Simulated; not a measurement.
Someone proposes this structure and relaxes it. TiF3(OH), start shape: seesaw, trans F/F.

```xyz
6

Ti     0.0498    -0.7398     0.1465
F      0.0498    -0.7398     2.4104
F      0.0498    -0.7398    -2.1173
F      2.3137    -0.7398     0.1465
O     -1.1291     1.3021     0.1465
H     -1.3340     1.6571    -0.7326
```
Charge 0, spin multiplicity 1.

Level of theory: PBE0-D3(BJ)/def2-TZVP, restricted as run.

After 22 energy evaluations the energy has fallen by 218.4 kcal/mol and the intended bonds are there, in a shape that is tetrahedral. The end point (Cs): minimum.

Final geometry:
```xyz
6

Ti     0.1861    -0.3750     0.1126
F     -0.1975    -1.2091     1.6018
F     -0.1768    -1.3962    -1.2615
F      1.8928     0.0090     0.0594
O     -0.7628     1.1068     0.0225
H     -0.9418     1.8645    -0.5349
```

Bonds are judged by distance (1.2 times the sum of covalent radii, 1.32 for bridging hydrogen, 1.5 where pieces are held stiffly; atoms across a flat four-ring of two O, N, S or halogen bridges, and doubly bridged s-block atoms, are not joined).
